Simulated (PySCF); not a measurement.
Atomic charges against the basis set

C₃H₁₀AlFO.
Bonds: C1–Al2, Al2–O3, O3–C4, O3–C5, C5–F6. Hydrogens: H7, H8, H9 on C1; H10, H11 on Al2; H12, H13, H14 on C4; H15, H16 on C5.

PBE0 throughout (PySCF), one geometry, spherical d and f functions. Isolated species at its PBE0-D3(BJ)/def2-SVP geometry (one conformer only). Atoms taken as equivalent share a column and are averaged. The first 7 of 10 kinds of atom are listed.

Mulliken charges (e):

```csv
basis,functions,C1,Al2,O3,C4,C5,F6,H7/H8/H9
STO-3G,44,-0.453,+0.733,-0.214,-0.131,+0.074,-0.092,+0.036
6-31G,78,-0.896,+0.742,-0.622,-0.242,+0.247,-0.313,+0.173
6-31G*,108,-0.819,+0.465,-0.511,-0.294,+0.254,-0.313,+0.176
def2-SVP,138,-0.465,+0.573,-0.473,+0.111,+0.408,-0.245,+0.058
"6-311+G(2d,p)",230,-0.890,+0.711,-0.352,-0.286,+0.121,-0.274,+0.152
def2-TZVP,252,-0.638,+0.294,-0.158,-0.248,+0.127,-0.200,+0.132
```

IAO charges (e):

```csv
basis,functions,C1,Al2,O3,C4,C5,F6,H7/H8/H9
STO-3G,44,-0.760,+0.888,-0.211,-0.247,+0.049,-0.123,+0.106
6-31G,78,-0.801,+0.566,-0.294,-0.249,+0.174,-0.281,+0.148
6-31G*,108,-0.794,+0.625,-0.311,-0.214,+0.230,-0.292,+0.141
def2-SVP,138,-0.790,+0.645,-0.305,-0.203,+0.233,-0.295,+0.138
"6-311+G(2d,p)",230,-0.823,+0.655,-0.312,-0.225,+0.225,-0.309,+0.146
def2-TZVP,252,-0.824,+0.660,-0.314,-0.222,+0.231,-0.308,+0.146
```

Which scheme is steadiest as the basis changes?

Largest range over the bases for any column: IAO 0.32 e, Mulliken 0.46 e. IAO charges move least and Mulliken charges most, counted in e. Without the minimal STO-3G basis the ranges are IAO 0.09, Mulliken 0.46 e.

How much do the charges still move between the two largest bases, 6-311+G(2d,p) and def2-TZVP?

At most, over all atoms: Mulliken 0.417 e, IAO 0.006 e.

What do the same runs give for the total energy, the frontier levels and the dipole moment?

```json
{"basis": "STO-3G", "energy (Eh)": "-530.5996", "HOMO (eV)": "-4.47", "LUMO (eV)": "5.95", "μ (D)": "4.28"}
{"basis": "6-31G", "energy (Eh)": "-537.2601", "HOMO (eV)": "-7.09", "LUMO (eV)": "0.67", "μ (D)": "4.31"}
{"basis": "6-31G*", "energy (Eh)": "-537.3493", "HOMO (eV)": "-7.02", "LUMO (eV)": "0.72", "μ (D)": "4.22"}
{"basis": "def2-SVP", "energy (Eh)": "-537.0810", "HOMO (eV)": "-7.15", "LUMO (eV)": "0.67", "μ (D)": "4.27"}
{"basis": "6-311+G(2d,p)", "energy (Eh)": "-537.4744", "HOMO (eV)": "-7.24", "LUMO (eV)": "-0.02", "μ (D)": "4.09"}
{"basis": "def2-TZVP", "energy (Eh)": "-537.5045", "HOMO (eV)": "-7.21", "LUMO (eV)": "0.39", "μ (D)": "4.11"}
```

The dipole is fixed by the density alone, so its range of 0.22 D shows that the density itself changes with the basis, not only its division among atoms.

Wall times with 16 atoms in the input: PBE0/STO-3G NMR shielding, 3.4 s; PBE0/6-31G NMR shielding, 6.5 s; PBE0/6-31G* NMR shielding, 9.6 s; PBE0/def2-SVP NMR shielding, 13 s; PBE0/6-311+G(2d,p) NMR shielding, 26 s; PBE0/def2-TZVP NMR shielding, 34 s. They ran on one thread (processor not recorded). Each time covers all that its run computed.
